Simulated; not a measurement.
Ideal-gas functions of AlClH₂OS (`[OH][Al]([SH])[Cl]`) at 400 K and 1 bar, from a frequency run at PBE0-D4/def2-TZVP.

Molar mass 112.52 g/mol, point group Cs (symmetry number 1), electronic degeneracy 1, moments of inertia 112.636, 232.324, 344.959 u Å². Harmonic wavenumbers (cm⁻¹, unscaled): 137, 184, 220, 251, 336, 420, 561, 628, 701, 902, 2710, 3965.

Use S(trans) = R[1.5 ln M + 2.5 ln T − 1.1517]; rotational temperatures θ = 24.2544 K / I; S(rot) = R[ln(√π/σ · √(T³/θAθBθC)) + 1.5]; for each mode x = 1.438777 ν̃/T, S = R[x/(eˣ − 1) − ln(1 − e⁻ˣ)] and H = RT x/(eˣ − 1); 1 cm⁻¹ = 0.0119627 kJ/mol; R = 8.31446 J/(mol·K).

By hand: the entropy, in J/(mol·K).

Translation 173.9. Rotation: θ = 0.2153, 0.1044, 0.0703 K, giving 118.8. Vibration, mode by mode: 14.28, 11.90, 10.47, 9.44, 7.23, 5.63, 3.76, 3.11, 2.53, 1.43, 0.01, 0.00, in all 69.8. Electronic 0.0. Sum 362.5 J/(mol·K).

By hand: H − E and G − E in kJ/mol, counted from the electronic energy.

Zero-point energy ½ × 11015 × 0.0119627 = 65.9; thermal vibration 15.4; translation, rotation and pV give 4 RT = 13.3. H − E = 94.6 kJ/mol, and G − E = 94.6 − 400 × 362.5/1000 = -50.4 kJ/mol.

Vibration gives 19 % of the entropy, 14.3 J/(mol·K) of it from the mode under 150 cm⁻¹: soft modes count most, and the harmonic formula is weakest for them. The sum counts one conformer and one mirror image; others add a mixing term.

Wall-clock times of runs on this molecule (6 atoms): PBE0-D4/def2-TZVP relaxation, 19 s; PBE0-D4/def2-TZVP vibrational analysis, 85 s. They ran on 2 threads (processor not recorded). The program was a development build.
